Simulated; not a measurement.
Species: Tm2+. Configuration: [Xe] 4f13.

All-electron calculation, scalar-relativistic Kohn-Sham, r2SCAN, spin-polarised, spherical densities, finite nucleus; open shells are filled with parallel spins first (spin-orbit coupling, left out, can overturn this in heavy ions); meta-GGA in the generalised Kohn-Sham scheme; Fermi nuclear charge, rms radius 5.2256 fm. Program: a radial shooting solver on a logarithmic mesh with Libxc functionals.

Energy parts (hartree):
part                       energy
total                 -13566.7419
kinetic                14743.8849
electron-nucleus      -33308.8753
Hartree                 5283.5932
exchange-correlation    -285.3446

Orbitals (lengths in bohr, moments of r in powers of bohr):
| orbital | occ. | eigenvalue (hartree) | <1/r> |
|---|---|---|---|
| 1s up | 1 | -2181.940 | 79.07 |
| 1s down | 1 | -2181.940 | 79.07 |
| 2s up | 1 | -369.4321 | 18.44 |
| 2s down | 1 | -369.4320 | 18.44 |
| 2p up | 3 | -326.1381 | 16.97 |
| 2p down | 3 | -326.1379 | 16.97 |
| 3s up | 1 | -83.76562 | 6.817 |
| 3s down | 1 | -83.74427 | 6.818 |
| 3p up | 3 | -70.58991 | 6.350 |
| 3p down | 3 | -70.56854 | 6.352 |
| 3d up | 5 | -54.30591 | 6.008 |
| 3d down | 5 | -54.28954 | 6.009 |
| 4s up | 1 | -17.11518 | 2.867 |
| 4s down | 1 | -17.07102 | 2.866 |
| 4p up | 3 | -12.76691 | 2.621 |
| 4p down | 3 | -12.72317 | 2.621 |
| 4d up | 5 | -6.96571 | 2.315 |
| 4d down | 5 | -6.92217 | 2.314 |
| 4f up | 7 | -0.65316 | 1.699 |
| 4f down | 6 | -0.61503 | 1.688 |
| 5s up | 1 | -2.56028 | 1.074 |
| 5s down | 1 | -2.54114 | 1.070 |
| 5p up | 3 | -1.56081 | 0.8938 |
| 5p down | 3 | -1.54844 | 0.8894 |
| 5d up | 0 | -0.47280 | 0.5411 |
| 5d down | 0 | -0.46888 | 0.5370 |
| 6s up | 0 | -0.51532 | 0.3811 |
| 6s down | 0 | -0.51304 | 0.3795 |
| 6p down | 0 | -0.34894 | 0.2938 |

The highest occupied level is 4f down at -16.736 eV. For comparison, the ionisation energy in NIST's Atomic Spectra Database is 23.66 eV (semi-empirical). In exact Kohn-Sham theory the highest level is minus the ionisation energy, but local and semilocal functionals leave it too shallow, through self-interaction and a potential that decays too fast; potentials with the right tail come closer. The electron density at the nucleus is 1.002e+06 e/bohr^3 (large components only).

The calculation behind this took 0.26 s on one thread (processor not recorded).
